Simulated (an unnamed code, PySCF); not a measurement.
System: C₂HClF₂, charge 0, singlet. C2HClF2 (SMILES C(F)(=CCl)F).
B3LYP-D3(BJ)/def2-TZVP minimum from the unnamed code:
```
C
F 1 1.3142
C 1 1.3211 2 125.89
F 1 1.3214 2 110.95 3 180.00
H 3 1.0772 1 120.39 2 -180.00
Cl 3 1.7210 5 117.15 1 -180.00
```
Charge 0, spin multiplicity 1.

Wanted: enthalpy of formation at 298 K (by atomisation, with ideal-gas terms from PySCF's Hessian at B3LYP-D3(BJ)/def2-TZVP and the atoms' measured values of the G2/97 table; no spin-orbit terms), in kcal/mol. Radicals and triplets start from unrestricted determinants; spin-orbit coupling is neglected. CBS(X,Y): correlation extrapolated as X^-3, Hartree-Fock from the larger set. A bracket is a step between two methods taken in the basis named. Functionals run without relativity, which enters their misses. Double hybrids freeze cores in their MP2 part. '+ core + X2C': CCSD(T) terms for core correlation (cc-pwCVTZ, 1s frozen past Ne) and scalar relativity (cc-pVTZ-DK). For partners of very few electrons the exact lower level stands in for a higher one.

Tabulated, but doubtful: -75.4 kcal/mol, -315.5 kJ/mol (CRC Handbook, as tabulated in the package chemicals); atomic spin-orbit terms, which the calculations lack, would raise the computed values.

What does PBE/def2-TZVPD (unnamed code) give here, and how do the other levels compare?

PBE gives -115.8 kcal/mol, 40.4 kcal/mol below it. Differences of the others from the tabulated value: PBE0/def2-TZVPD (unnamed code) -16.6; wB97M-V/def2-TZVPD (unnamed code) -12.9; B2PLYP/def2-TZVPD (unnamed code) -3.0; CCSD(T)/CBS(cc-pV(T+d)Z,cc-pV(Q+d)Z) + core + X2C (unnamed code) -10.3; CCSD(T)/CBS(cc-pV(T+d)Z,cc-pV(Q+d)Z) + [CCSDT(Q) - CCSD(T)]/cc-pV(D+d)Z + core + X2C (unnamed code) -11.2 kcal/mol. The highest level lies far below the tabulated value, which was not checked at its source. The molecule is rigid and closed-shell, so no other conformer explains the gap, and the missing spin-orbit terms would close only a small part of it. The tabulated value itself is probably off. These differences therefore don't rank the methods, and B2PLYP's small one is no sign of accuracy.
